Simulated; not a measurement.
Species: the protactinium ion Pa3+. Configuration: [Rn] 5f2. All-electron calculation, non-relativistic Kohn-Sham, r2SCAN, spin-polarised, spherical densities, point nucleus; open shells are filled with parallel spins first (spin-orbit coupling, left out, can overturn this in heavy ions); meta-GGA in the generalised Kohn-Sham scheme; relativity is left out, which matters for an element this heavy. Program: a radial shooting solver on a logarithmic mesh with Libxc functionals.

Normalised radial functions P(r) = r R(r), r in bohr:

r	6s up	5f up	5f down
0.000741	0.0218	0.0000	0.0000
0.0009963	0.0286	0.0000	0.0000
0.001339	0.0372	0.0000	0.0000
0.001801	0.0479	0.0000	0.0000
0.002402	0.0603	0.0000	0.0000
0.003229	0.0747	0.0000	0.0000
0.004342	0.0897	0.0000	0.0000
0.005837	0.1028	0.0000	0.0000
0.007848	0.1097	0.0000	0.0000
0.01055	0.1039	0.0001	0.0001
0.01419	0.0775	0.0004	0.0004
0.01907	0.0241	0.0010	0.0010
0.02564	-0.0542	0.0030	0.0029
0.0342	-0.1347	0.0078	0.0078
0.04598	-0.1771	0.0200	0.0200
0.06182	-0.1228	0.0478	0.0476
0.08312	0.0420	0.1037	0.1032
0.1117	0.2186	0.1994	0.1986
0.1502	0.2118	0.3284	0.3270
0.202	-0.0603	0.4406	0.4386
0.2716	-0.3345	0.4400	0.4377
0.3651	-0.1995	0.2350	0.2332
0.487	0.2768	-0.1534	-0.1539
0.6547	0.5072	-0.6031	-0.6009
0.8803	0.0608	-0.8898	-0.8838
1.184	-0.6470	-0.9024	-0.8948
1.591	-0.9330	-0.7063	-0.7051
2.139	-0.6775	-0.4350	-0.4439
2.876	-0.2824	-0.2023	-0.2119
3.867	-0.0628	-0.0657	-0.0712
5.199	-0.0065	-0.0132	-0.0153

6s up: eigenvalue -57.662 eV, 5 radial nodes at r = 0.0211, 0.0780, 0.192, 0.415, 0.903 bohr, <r> = 1.70 bohr, 90 % of the charge inside 2.41 bohr. 5f up: eigenvalue -30.311 eV, 1 radial node at r = 0.440 bohr, <r> = 1.33 bohr, 90 % of the charge inside 2.09 bohr. 5f down (empty): eigenvalue -28.613 eV, 1 radial node at r = 0.439 bohr, <r> = 1.34 bohr, 90 % of the charge inside 2.13 bohr.

Time and hardware: the run behind this took 0.33 s of wall time on one thread (processor not recorded).
